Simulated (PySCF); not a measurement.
Radial density of Cm⁷⁵⁺ (curium, charge +75)

PW91, [Ar] 3d3, high-spin 4F determinant. Calculation: PySCF 2.14, in an uncontracted even-tempered set (16 s from 25 bohr⁻², ratio 2.5; 10 p from 33 bohr⁻², ratio 2.5; 7 d from 33 bohr⁻², ratio 2.5; 4 f from 120 bohr⁻², ratio 2.7; 3 g from 180 bohr⁻², ratio 2.7); the non-relativistic Hamiltonian (point nucleus).

| r (bohr) | 4πr²ρ (e/bohr) | 4πr²(ρα − ρβ) |
| --- | --- | --- |
| 0.000266 | 0.5369 | 0.0000 |
| 0.000447 | 1.467 | 0.0000 |
| 0.000751 | 3.915 | -0.0001 |
| 0.00126 | 10.04 | -0.0002 |
| 0.00213 | 24.07 | -0.0006 |
| 0.00358 | 51.61 | -0.0012 |
| 0.00601 | 91.91 | -0.0019 |
| 0.0101 | 122.4 | 0.0025 |
| 0.0170 | 117.1 | 0.0795 |
| 0.0286 | 129.0 | 0.9321 |
| 0.0481 | 160.6 | 6.6300 |
| 0.0810 | 92.54 | 22.1557 |
| 0.136 | 94.97 | 21.7193 |
| 0.229 | 19.13 | 2.7658 |
| 0.385 | 0.1677 | 0.0214 |

A non-relativistic calculation at this Z misses sizeable relativistic shifts. Spin-orbit coupling is strong in this species (close to jj coupling), so the high-spin LS determinant is a model state, not a physical level.
